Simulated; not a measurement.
One change: `[CH3][AlH][GeH2][CH3]` becomes `[CH3][AlH][GeH3]`.

PBE0-D4/def2-TZVP geometries, multiplicity 1. Each molecule was computed in one conformer, which needn't be the lowest.

Scalar relativity is left out up to krypton.

```
                                          property  `[CH3][AlH][GeH2][CH3]`
size of the dipole moment (ωB97M-V/def2-TZVPP) / D                     1.33
  size of the dipole moment (B3LYP/def2-TZVPP) / D                     1.33
             HOMO–LUMO gap (B3LYP/def2-TZVPP) / eV                     5.09
                HOMO energy (PBE0/def2-TZVPP) / eV                    -7.05
                 HOMO energy (PBE/def2-TZVPP) / eV                    -5.99
               HOMO–LUMO gap (PBE/def2-TZVPP) / eV                     3.67
```

Q: Give the same properties after the change, and the shifts. (Best estimate.)

A: the program gave:
```tsv
property	`[CH3][AlH][GeH3]`	shift
size of the dipole moment (ωB97M-V/def2-TZVPP) / D	1.33	0.00
size of the dipole moment (B3LYP/def2-TZVPP) / D	1.30	-0.03
HOMO–LUMO gap (B3LYP/def2-TZVPP) / eV	5.28	0.19
HOMO energy (PBE0/def2-TZVPP) / eV	-7.34	-0.29
HOMO energy (PBE/def2-TZVPP) / eV	-6.28	-0.29
HOMO–LUMO gap (PBE/def2-TZVPP) / eV	3.85	0.18
```

With PBE0 the HOMO falls by 0.29 eV and the LUMO falls by 0.11 eV, so the gap widens by about 0.18 eV. PBE moves the HOMO by -0.29 eV and ωB97M-V by -0.30 eV. Dipoles are sizes alone; their direction can turn.

B3LYP here is the variant with VWN-RPA as its local correlation; programs differ in this.

Positive LUMOs are unbound, so they and the gaps depend on the basis.

Wall-clock times of runs on species here (10 to 13 atoms): PBE0-D4/def2-TZVPP single point (2 runs), 2.8 to 3.9 s each on 2 to 4 threads; B97M-V/def2-TZVPP single point, 8 s on 2 threads; wB97M-V/def2-TZVPP single point (2 runs), 8.5 to 15 s each on 2 to 4 threads; PBE0-D4/def2-TZVP relaxation (2 runs), 15 to 29 s each on 2 to 4 threads; PBE0-D4/def2-TZVP vibrational analysis, 2 min on 2 threads. The processor was Arm Neoverse V1 (where recorded). Some hosts were shared with other jobs. The program was a development build.
